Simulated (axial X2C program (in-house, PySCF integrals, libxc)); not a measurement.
**What spin–orbit coupling does to HsH**

All values were computed with an in-house all-electron X2C program for linear molecules (integrals from PySCF). Spin-free means the one-electron spin-free X2C Hamiltonian; two-component (2c) means X2C with spin–orbit coupling and atomic mean-field two-electron Coulomb and Gaunt terms, so the difference of the two also holds small scalar two-electron terms. Basis: Hs dyall-v3z [14s16p12d9f2g], H dyall-v3z [6s2p1d] (cores contracted in-house); Gaussian nuclei, density fitting, unrestricted open shells. Masses: Hs 270 u (mass number), H 1.008 u.

Spin-free state: M_S = 3/2, Λ = 1 (beyond evenly filled blocks: π+α, π+β, π-α, δ+α, δ-α); fragments Hs + H.

```csv
level,Re (Å),ωe (cm⁻¹),De (eV),μ (D)
PBE0,1.621,2349.6,2.396,-0.70
BLYP,1.641,2246.1,2.619,-0.59
B97-3,1.622,2337.5,2.320,-0.71
```

Dipoles are positive if H is the positive end.

Two-component determinant lowest at the distance of the search:

Ω = 5/2 (⟨Sz⟩ = 1.17, ⟨Lz⟩ = 1.33 at PBE0); fragments Hs + H.

```json
{"level": "PBE0", "Re (Å)": "1.649", "ωe (cm⁻¹)": "2171.7", "De (eV)": "2.378", "μ (D)": "-0.39"}
{"level": "BLYP", "Re (Å)": "1.668", "ωe (cm⁻¹)": "2080.5", "De (eV)": "2.525", "μ (D)": "-0.39"}
{"level": "B97-3", "Re (Å)": "1.652", "ωe (cm⁻¹)": "2149.7", "De (eV)": "2.314", "μ (D)": "-0.39"}
```

**Question.** From the two tables, how do the constants change at the PBE0 level (2c against spin-free)?

**Answer.** At the PBE0 level Re increases by 0.028 Å and ωe drops by 177.9 cm⁻¹; De changes by -0.018 eV.

The state is a single determinant with fixed occupations, the lowest that a limited PBE0 search found. De is counted from the lowest determinant-based energies of the atoms at the same level, without counterpoise correction. Density functionals use the spin component along the axis (collinear). PBE0 can misorder states that lie within some tenths of an eV, so this need not be the ground state of the molecule. The nearest other spin-free determinant of the search, M_S = 3/2, Λ = 2, lies 0.34 eV up at the distance of the search. The functionals have no current-density term, which raises determinants with orbital currents, atoms included. With several unpaired electrons one determinant need not be a pure state. A state of lower Ω lies just above, and one determinant can place such states too high, so the state shown need not be the lowest. The search has Ω = 3/2 only 0.07 eV up.

Timing: 6 timed runs behind this (inputs of 2 atoms) took 6.7 to 25 s of wall time each (median 14 s), on one thread of Arm Neoverse N1. The hosts were shared with other jobs, which can slow a run.
